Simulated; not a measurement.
Species: Ba2+. Configuration: [Xe] (the NIST ground configuration). All-electron calculation, scalar-relativistic Kohn-Sham, SOGGA, spin-unpolarised, spherical densities, finite nucleus; Fermi nuclear charge, rms radius 4.8378 fm. Program: a radial shooting solver on a logarithmic mesh with Libxc functionals.

Normalised radial functions P(r) = r R(r), r in bohr:

r,3p,4d,5p
0.003644,0.0322,0.0002,0.0056
0.004821,0.0522,0.0003,0.0090
0.006379,0.0840,0.0007,0.0145
0.00844,0.1339,0.0016,0.0231
0.01117,0.2101,0.0035,0.0362
0.01478,0.3224,0.0073,0.0555
0.01955,0.4792,0.0152,0.0824
0.02587,0.6809,0.0310,0.1167
0.03423,0.9084,0.0610,0.1547
0.04529,1.1060,0.1149,0.1861
0.05992,1.1695,0.2043,0.1917
0.07928,0.9593,0.3365,0.1463
0.1049,0.3693,0.5010,0.0331
0.1388,-0.5503,0.6490,-0.1294
0.1837,-1.4992,0.6838,-0.2640
0.243,-2.0237,0.4895,-0.2551
0.3215,-1.8518,0.0180,-0.0405
0.4254,-1.1790,-0.6098,0.2755
0.5629,-0.5030,-1.1112,0.4325
0.7447,-0.1330,-1.2265,0.2266
0.9854,-0.0195,-0.9536,-0.2581
1.304,-0.0014,-0.5360,-0.7031
1.725,0.0000,-0.2135,-0.8428
2.283,0.0000,-0.0565,-0.6583
3.02,0.0000,-0.0089,-0.3491
3.996,0.0000,-0.0007,-0.1232
5.287,0.0000,0.0000,-0.0260

3p: eigenvalue -1060.1 eV, 1 radial node at r = 0.118 bohr, <r> = 0.290 bohr, 90 % of the charge inside 0.435 bohr. 4d: eigenvalue -101.99 eV, 1 radial node at r = 0.324 bohr, <r> = 0.800 bohr, 90 % of the charge inside 1.21 bohr. 5p: eigenvalue -30.844 eV, 3 radial nodes at r = 0.112, 0.334, 0.857 bohr, <r> = 1.89 bohr, 90 % of the charge inside 2.75 bohr.

The run behind this took 0.14 s of wall time on one thread (processor not recorded).
